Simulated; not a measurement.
`[SiH3][N]([SiH3])[ZnH]` + dimethylamine → `C[N](C)[ZnH]` + `[SiH3]N[SiH3]` at 400 K and 1 bar (ligand exchange at a Zn–N bond).

Calculated with an electronic-structure code (gas phase, PBE0-D4/def2-TZVP geometries, no zero-point term in ΔE). CCSD(T)/CBS adds triple-zeta CCSD(T) − MP2 to the extrapolated MP2 energy (def2 sets, frozen cores). This one scheme is used for every species. Scalar relativity is left out up to krypton.

```
                 species  CCSD(T)/CBS energy (Eh)  H − E (kJ/mol)  S (J/(mol·K))
`[SiH3][N]([SiH3])[ZnH]`              -2415.49005           201.4          410.7
                   `CNC`               -135.00321           264.6          293.2
          `C[N](C)[ZnH]`              -1913.37223           259.4          353.9
         `[SiH3]N[SiH3]`               -637.10515           203.4          366.7
```

H − E and S are ideal-gas, rigid-rotor, harmonic terms from PBE0-D4/def2-TZVP. 1 Eh = 2625.50 kJ/mol, R = 8.31446 J/(mol·K).

Question: By hand: ΔE, ΔH, ΔS and ΔG.

Answer: ΔE = (-1913.37223) + (-637.10515) − (-2415.49005) − (-135.00321) = 0.01588 Eh = 41.7 kJ/mol. Δ(H − E) = 259.4 + 203.4 − 201.4 − 264.6 = -3.2, so ΔH = 38.5 kJ/mol. ΔS = 353.9 + 366.7 − 410.7 − 293.2 = 16.7 J/(mol·K). ΔG = 38.5 − 400 × (16.7)/1000 = 31.8 kJ/mol.

Question: By hand: the equilibrium constant, and the temperature at which ΔG would vanish if ΔH and ΔS stayed fixed.

Answer: log₁₀ K = −ΔG/(RT ln 10) = -4.2. ΔG = 0 at ΔH/ΔS = 2305 K, though so small a ΔS makes that figure unsure.

ΔH outweighs TΔS. A doubt of 5 kJ/mol in ΔE shifts log₁₀ K by 0.7 here. Modes under 60 cm⁻¹, often nearly free rotors, make the harmonic entropy too high. These are equilibria of isolated gas molecules and say nothing of rates. Largest T1 diagnostic: 0.015 (customary marks: 0.02 for closed shells, 0.045 for open ones).

Wall times of runs on species here (10 to 11 atoms): PBE0-D4/def2-TZVP relaxation (4 runs), 12 to 63 s each; PBE0-D4/def2-TZVP vibrational analysis (4 runs), 67 s to 2.8 min each. They ran on 2 to 4 threads of Arm Neoverse V2 (where recorded). Some hosts were shared, so the times are rough. The program was a development build.
